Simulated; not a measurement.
A set of 12 reactions (ligand exchange), with CCSD(T)/CBS values in kJ/mol:

```tsv
reaction	ΔE
`C=C[SiH](O)O[SiH2]O` + `N[SiH](O)Cl` → `O[SiH2]N[SiH](O)Cl` + `C=C[SiH](O)O`	57.6
`C[SiH2][GeH2][SH]` + `CCS` → `CCS[SiH2]C` + `[SH][GeH3]`	-37.8
`[F][In]([Cl])[Cl]` + `O=C/C=C\O` → `[F][In-]1([Cl])[O]C=CC=[O+]1` + HCl	-37.5
`C[SiH2][Al]([CH3])[Cl]` + `BO` → `BO[SiH2]C` + `[CH3][AlH][Cl]`	-88.0
`Cl[Si](Cl)(Cl)Br` + NH₃ → `N[Si](Cl)(Cl)Cl` + HBr	18.7
`C[O][AlH][CH2]Cl` + HCl → `C[O][AlH][Cl]` + `CCl`	-170.1
`[NH2][GaH][SiH2][SiH3]` + CH₃NH₂ → `CN[SiH2][SiH3]` + `[NH2][GaH2]`	-7.8
`CS[SiH2][AlH][NH2]` + `BO` → `B[O][AlH][NH2]` + `CS[SiH3]`	-131.5
`[BH2][GeH2][CH]=O` + `OCO[SiH3]` → `BOCO[SiH3]` + `O=[CH][GeH3]`	-154.7
`C[CH2][GeH2][Cl]` + `N=CS` → `S/C=[N]/[GeH2][Cl]` + `CC`	-19.6
`O[SiH](P)S` + H₂S → `PS` + `O[SiH2]S`	19.4
`[F][In]([Cl])[Cl]` + H₂Se → `[Cl][In]([Cl])[SeH]` + H–F	-73.2
```

Computed with an electronic-structure code on PBE0-D4/def2-TZVP structures; ΔE is electronic, products minus reactants. CBS: MP2 limit from def2 TZ/QZ plus the TZ coupled-cluster correction, frozen cores. This one scheme is used for every species. Double bonds are as drawn, so ΔE can hold a change between cis and trans. Functionals use def2-TZVPP. B3LYP here is the variant with VWN-RPA as its local correlation; programs differ in this. def2 core potentials past Kr. For Br, Ga, Ge, In, Se outer-core shells are correlated without core-valence functions, which leaves a few kJ/mol of doubt a bond. Scalar relativity is left out up to krypton. One conformer a species, not always the lowest. Close contacts that the SMILES don't draw, and that count in the energies: Cl···Al 2.55 Å in `C[O][AlH][CH2]Cl`.

Task: Give the mean, mean absolute and largest difference (level minus CCSD(T)/CBS, kJ/mol) for: PBE-D4, ωB97X-V, B2PLYP, PBE, PBE0, B3LYP, HF/def2-TZVPP, MP2/def2-TZVPP, SCS-MP2/def2-TZVPP, CCSD(T)/def2-TZVPP, HF/def2-QZVPP, HF/CBS(def2), MP2/CBS(def2), CCSD/CBS(def2). (Best estimate.)

Result: The calculation gave: 
```csv
level,mean,mean absolute,largest
PBE-D4,10.0,11.5,27.6
ωB97X-V,0.4,3.8,15.1
B2PLYP,-2.0,6.2,13.6
PBE,9.9,11.6,34.2
PBE0,5.7,7.0,26.1
B3LYP,0.0,7.5,23.8
HF/def2-TZVPP,-10.9,15.0,-31.3
MP2/def2-TZVPP,-3.4,4.5,-7.8
SCS-MP2/def2-TZVPP,-4.4,5.8,-12.2
CCSD(T)/def2-TZVPP,0.0,2.3,-6.4
HF/def2-QZVPP,-11.5,16.5,-33.8
HF/CBS(def2),-11.6,16.7,-34.1
MP2/CBS(def2),-3.4,5.1,-9.9
CCSD/CBS(def2),-1.3,2.1,-5.5
```

The largest T1 diagnostic in the set is 0.018, for `O=C/C=C\O` (customary mark 0.02).

CCSD(T)/CBS is a level of theory with its own doubt, and the functionals carry their triple-zeta basis error, so these figures describe this set and don't rank the functionals.

Wall times of runs on species here (2 to 15 atoms): PBE-D4/def2-TZVPP single point (45 runs), 0.2 to 9.5 s each on 2 to 4 threads, plus one NVIDIA H100 GPU for 4 of the runs; wB97X-V/def2-TZVPP single point (45 runs), 0.4 to 13 s each on 2 to 4 threads, plus one NVIDIA H100 GPU for 4 of the runs; PBE0-D4/def2-TZVP relaxation (45 runs), 0.6 to 97 s each on 2 to 4 threads, plus one NVIDIA H100 GPU for 4 of the runs; PBE0-D4/def2-TZVP vibrational analysis (37 runs), 1.2 s to 3.2 min each on 2 to 4 threads, plus one NVIDIA H100 GPU for one of the runs. They ran on various AMD EPYC, Arm Neoverse and Intel Xeon processors (where recorded). Some hosts and some GPUs were shared, and the program was a development build.
